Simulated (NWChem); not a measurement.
```tsv
	SMILES	formula	geometry optimised at
A	O=C/C=N/[SiH3]	C2H5NOSi	B3LYP/6-31G* (spherical d)
B	C#CC1=COC1	C5H4O	PBE0/def2-SVP
C	Cl[SiH2]CC=O	C2H5ClOSi	PBE0/def2-SVP
D	O[SiH2]/C=C/Cl	C2H5ClOSi	PBE0/def2-SVP
```

### Question
Rank by dipole moment, lowest first, as NWChem gives it at PBE/def2-TZVP. Flexible species stand in one conformer each, which need not be the lowest.

### Answer
B (0.37 D), D (1.09 D), A (2.01 D), C (2.38 D)
